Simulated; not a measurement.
Results at the PBE0-D4/def2-TZVP geometry: LUMO energy (PBE0/def2-TZVPP) -0.18 eV; size of the dipole moment (PBE/def2-TZVPP) 1.27 D; HOMO energy (PBE/def2-TZVPP) -4.30 eV.

Each molecule was computed in one conformer, which needn't be the lowest.

Question: Which molecule gave them?
A. `CO/C(O)=C\C(=O)C(C)C`
B. `CN/C=C/C(=O)C(C)C`
C. `CC(C)(C)/N=C/C=N/C(C)(C)C`
D. `C/N=C(C)/C=C(/C)NC`

Answer: D. The others give `CN/C=C/C(=O)C(C)C`: -0.69, 6.12, -4.89; `CO/C(O)=C\C(=O)C(C)C`: -0.53, 5.53, -4.97; `CC(C)(C)/N=C/C=N/C(C)(C)C`: -1.21, 0.00, -5.71.

Wall times of runs on species here: PBE0-D4/def2-TZVP relaxation (4 runs), 12 to 21 s each. They ran on one NVIDIA H100 GPU, with 4 to 11 threads of AMD EPYC 7R13. Shared hosts and GPUs; development build.
